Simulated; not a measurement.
Consider the ligand exchange at the Si–O bond: `CC(=N)O[SiH2]O` + `PS` → `O[SiH2]PS` + `CC(=N)O`.

Gas-phase electronic energies from the program, PBE0-D4/def2-TZVP geometries. CCSD(T)/CBS adds triple-zeta CCSD(T) − MP2 to the extrapolated MP2 energy (def2 sets, frozen cores). This one scheme is used for every species. DFT in def2-TZVPP. Each species was taken in one conformer, which may not be the lowest.

```tsv
level	ΔE (eV)
r2SCAN	0.88
PBE0	0.80
HF/def2-TZVPP	1.13
MP2/CBS(def2)	0.94
```

What does CCSD(T)/CBS give? (Estimate.)

The program gave: +0.94 eV. The listed levels differ from it by -0.06, -0.14, 0.19, 0.00 eV.

Largest T1 diagnostic among the species: 0.013.

From PBE to PBE0 (25 % exact exchange), in def2-TZVPP and without D4, ΔE moves by +0.07 eV. In def2-TZVPP, CCSD(T) changes the Hartree–Fock value by −0.15 eV (the triples alone add −0.03 eV) and MP2 changes it by −0.15 eV.

CCSD(T)/CBS has its own doubt, a few kJ/mol and more with outer-core shells, so smaller differences from it don't rank the levels.

Wall times of runs on species here: PBE0-D4/def2-TZVP vibrational analysis (3 runs), 20 s to 2.3 min each. They ran on 2 threads of Arm Neoverse V1 or Intel Xeon at 2.6 GHz. Shared hosts; development build.
